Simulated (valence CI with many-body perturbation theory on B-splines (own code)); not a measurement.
Results of a calculation; reference values are marked as such.
**Hyperfine factors and g values of No XXXVIII**

Method: configuration interaction combined with many-body perturbation theory (CI+MBPT): five valence electrons over a frozen Dirac-Fock core [Kr] 4d10 4f14, radial functions for each j: 11 s, 11 p, 10 d, 8 f, 5 g, 2 h, with the one-electron correlation potential Σ1, the two-electron term Σ2, the three-electron term Σ3, Breit, model QED; selected CI, second order for the rest, scaled by the run's own slope (own B-spline code, finite nucleus).

The last digits are not significant, and no measured levels were compared; by estimate large intervals hold to a few tenths of a per cent, small ones and those within an open d or f shell to about a per cent. Among the levels kept, up to 260 cm⁻¹ of a level comes from second order outside the variational space, and about a tenth of that is noise between levels of different J, which matters for small intervals. The list stops below the first excitations out of the core.

A/g_I is the dipole constant over the nuclear g factor μ/I (μ in nuclear magnetons, uniformly magnetised nucleus), B/Q the quadrupole constant per barn. Both hold the static response of the core; the bare values leave it out. Large factors of s and p1/2 electrons are usually good to 5 to 10 %; those of open d and f shells near neutrality can be off by tens of per cent, and small factors of p3/2, d and f electrons come from cancelling terms and can be off by a factor of two or in sign, in half-filled shells by more. B is blank for J = 1/2, where it vanishes, and for nearly pure S terms. Energies count from the lowest level.

Levels are named by their leading jj configuration (3d3/2^4 stands for four electrons in 3d with j = 3/2), which in mixed levels can hold well under half, so a name can repeat and another be missing.

```
                     Level  E (cm⁻¹)      g  A/g_I (MHz)  A/g_I bare  B/Q (MHz/b)  B/Q bare
(5s^2 5p1/2^2 5p3/2) J=3/2         0  1.346        49400       45300       114000    109000
(5s^2 5p1/2 5p3/2^2) J=3/2   1095400  1.463      -145000     -143000         9420      9030
(5s^2 5p1/2^2 5d3/2) J=3/2   1100200  0.789        25200       24000        20400     18300
(5s^2 5p1/2 5p3/2^2) J=5/2   1126800  1.196       246000      236000         43.9      77.9
(5s^2 5p1/2 5p3/2^2) J=1/2   1168400  0.660      1030000      994000                       
(5s^2 5p1/2^2 5d5/2) J=5/2   1340600  1.204        11700       11100        12200     10100
(5s 5p1/2^2 5p3/2^2) J=5/2   1815300  1.471       584000      561000        26500     25400
(5s 5p1/2^2 5p3/2^2) J=1/2   1904600  2.052      2710000     2610000                       
(5s 5p1/2^2 5p3/2^2) J=3/2   1912200  1.185      -471000     -457000       -18900    -18200
```

Run time: the run behind this took 1.7 min on one thread of Arm Neoverse V2. The host was shared with other jobs, which can slow a run.
